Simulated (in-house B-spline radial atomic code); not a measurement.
Settings and results of a run for Md XLIII (Md42+). Level of theory: scalar-relativistic (X2C) TPSS, spin-polarised, spherical fractional occupations, Fermi nucleus of rms radius 5.89206 fm; calculated with a radial B-spline atomic code at the basis-set limit.

Command:
```bash
python run_scf.py task.json out
```
Settings (nuclear radius in fm, mass in u):
```
Z                101
configuration    [Kr] 4d10 4f13
hamiltonian      x2c
method           tpss,tpss
spin_polarised   True
nucleus          fermi
rms_radius       5.89206
atomic_mass      258.09843
speed_of_light   137.035999084
```

Output (hartree, bohr):
```
 radial grid: 57 intervals, B-splines of order 8, outer radius 2.4356 bohr

 iter        energy (Eh)    residual
    1      -34696.295159    1.44e-01
    2      -34696.299999    2.45e-03
    3      -34696.300013    9.44e-04
    4      -34696.300014    3.86e-04
    5      -34696.300014    6.15e-05
    6      -34696.300014    1.15e-05
    7      -34696.300014    4.01e-06
    8      -34696.300014    1.74e-06
    9      -34696.300014    2.76e-07

 total energy                    -34696.30001
 kinetic                           45268.2200
 electron-nucleus                 -88591.3403
 Hartree                            9144.5005
 exchange-correlation               -517.6803

 orbital      occ     eigenvalue          <r>       <r^2>       <1/r>       r_max
 1s up      1.000     -5406.4046    0.0108038 0.000172332     175.231     0.00565
 1s down    1.000     -5406.4048    0.0108038 0.000172332     175.231     0.00565
 2s up      1.000     -1094.5893    0.0483308  0.00284696     42.6823     0.04126
 2s down    1.000     -1094.5885    0.0483307  0.00284694     42.6825     0.04126
 2p up      3.000      -896.7971    0.0464556  0.00266942     28.2302     0.03552
 2p down    3.000      -896.7959    0.0464553  0.00266939     28.2303     0.03552
 3s up      1.000      -325.7003      0.12696   0.0186239     14.7867      0.1184
 3s down    1.000      -325.6540     0.126943   0.0186192     14.7896      0.1184
 3p up      3.000      -271.5790     0.132611   0.0205375     11.0316      0.1226
 3p down    3.000      -271.5246      0.13259   0.0205313     11.0338      0.1226
 3d up      5.000      -227.4255     0.122473   0.0175177     9.77109      0.1012
 3d down    5.000      -227.3806     0.122449   0.0175106      9.7728      0.1012
 4s up      1.000      -125.9355     0.270522   0.0827155     6.27249      0.2611
 4s down    1.000      -125.8538      0.27057   0.0827427     6.27017      0.2611
 4p up      3.000      -107.8163     0.291682   0.0966278       4.998      0.2808
 4p down    3.000      -107.7417     0.291745   0.0966669     4.99617      0.2808
 4d up      5.000       -90.9156     0.299621    0.102937     4.43987       0.283
 4d down    5.000       -90.8412     0.299716       0.103     4.43794       0.283
 4f up      7.000       -75.0133     0.283401   0.0920071     4.11035      0.2384
 4f down    6.000       -74.9247     0.283544   0.0921093     4.10876      0.2385
```

Run time, properties included: 0.4 s on 1 thread of Intel(R) Xeon(R) Platinum 8488C, with other jobs on the host.

One-electron X2C: radii and densities carry no picture-change correction, so inner-shell <1/r> comes out high (for 1s by about 2 % at Z = 33, 5 % at 54, 10 % at 75, 30 % at 118) and <r> low.
